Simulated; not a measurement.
`[CH3][AlH][SiH2]F` + `C=O` → `[CH3][AlH][CH]=O` + `F[SiH3]`  (formal exchange of groups at the Al–Si bond)

Isolated molecules relaxed with PBE0-D4/def2-TZVP; ΔE leaves out vibrations. CBS: MP2 limit from def2 TZ/QZ plus the TZ coupled-cluster correction, frozen cores. This one scheme is used for every species. DFT in def2-TZVPP. B3LYP here is the variant with VWN-RPA as its local correlation; programs differ in this. One conformer a species, not always the lowest.

| level | ΔE (kcal/mol) |
| --- | --- |
| r2SCAN-D4 | 3.2 |
| BHLYP-D4 | 2.4 |
| B2PLYP | 1.6 |
| B3LYP | 2.1 |
| r2SCANh | 3.2 |
| CAM-B3LYP | 1.4 |
| CCSD(T)/def2-TZVPP | 2.3 |
| MP2/CBS(def2) | 0.9 |

What does CCSD(T)/CBS give? (Estimate.)

Computed: +2.2 kcal/mol. The listed levels differ from it by 1.0, 0.2, -0.6, -0.1, 1.0, -0.8, 0.1, -1.3 kcal/mol.

Largest T1 diagnostic among the species: 0.015.

Leaving LDA and LC-ωPBE aside and taking each functional with its dispersion term where it has one, the values, not all of them listed here, spread over 4.2 kcal/mol, from ωB97M-V to PBE-D4.

CCSD(T)/CBS has its own doubt, a few kJ/mol and more with outer-core shells, so smaller differences from it don't rank the levels.

Wall-clock times of runs on species here (4 to 10 atoms): PBE-D4/def2-TZVPP single point (4 runs), 0.4 to 3.2 s each; PBE0-D4/def2-TZVP vibrational analysis (4 runs), 4 s to 2.4 min each. They ran on 2 threads of Arm Neoverse V1 or Arm Neoverse V2 (where recorded). Some hosts were shared, so the times are rough. The program was a development build.
